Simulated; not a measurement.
Consider the ligand exchange at a B–O bond: `CC1OB1O` + NH₃ → `CC1OB1N` + H₂O.

Calculated with an electronic-structure code (gas phase, PBE0-D4/def2-TZVP geometries, no zero-point term in ΔE). CCSD(T)/CBS adds triple-zeta CCSD(T) − MP2 to the extrapolated MP2 energy (def2 sets, frozen cores). This one scheme is used for every species. One conformer a species, not always the lowest.

```tsv
species	MP2/def2-TZVPP energy (Eh)
`CC1OB1O`	-254.11570
NH₃	-56.45581
`CC1OB1N`	-234.24384
H₂O	-76.32349
```

**Question.** Work out ΔE.

**Answer.** ΔE = (-234.24384) + (-76.32349) − (-254.11570) − (-56.45581) = 0.00418 Eh = +11.0 kJ/mol. CCSD(T)/CBS gives +9.7 kJ/mol.

Largest T1 diagnostic among the species: 0.013.

Wall times of runs on species here: CCSD(T)/def2-TZVPP single point (4 runs), 0.3 s to 2.8 min each. They ran on 2 to 4 threads of various AMD EPYC, Arm Neoverse and Intel Xeon processors (where recorded). Some shared hosts; development build.
